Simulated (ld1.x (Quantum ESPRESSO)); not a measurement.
Pseudopotential generation for scandium: PAW, PBE, scalar-relativistic.

* Element: Sc (Z = 21)
* Generator: ld1.x (Quantum ESPRESSO) 7.5
* Type: PAW
* Functional: PBE
* Relativity: scalar-relativistic
* Frozen core: [Ne]
* Valence charge: 11
* Reference configuration: 3s2 3p6 3d1 4s1 4p1
* Partial waves: 3s (bound): rcut 1.65, rcutus 2.05 bohr; 4s (bound): rcut 1.65, rcutus 2.05 bohr; 3p (bound): rcut 2.10, rcutus 2.40 bohr; 4p (bound): rcut 2.10, rcutus 2.40 bohr; 3d (bound): rcut 1.15, rcutus 1.55 bohr; 3d channel at 0.35 Ry: rcut 1.15, rcutus 1.55 bohr; 4f channel at 0.15 Ry: rcut 1.50, rcutus 1.90 bohr
* Local potential: all-electron potential smoothed inside 1.75 bohr (lloc = -1)
* Core correction: Bessel-smoothed model core inside 1.15 bohr
* Augmentation charge: BESSEL, radius 0.90 bohr

Q: Does the generator finish with these settings?

A: No. ld1.x (Quantum ESPRESSO) 7.5 stopped with "compute_chi: n is too large": near the origin the numerical χ = (ε − T − V_loc)φ did not join its small-r series within 0.05 bohr.

Timing: the run behind this lasted 0.15 s of wall time on one thread (processor not recorded).
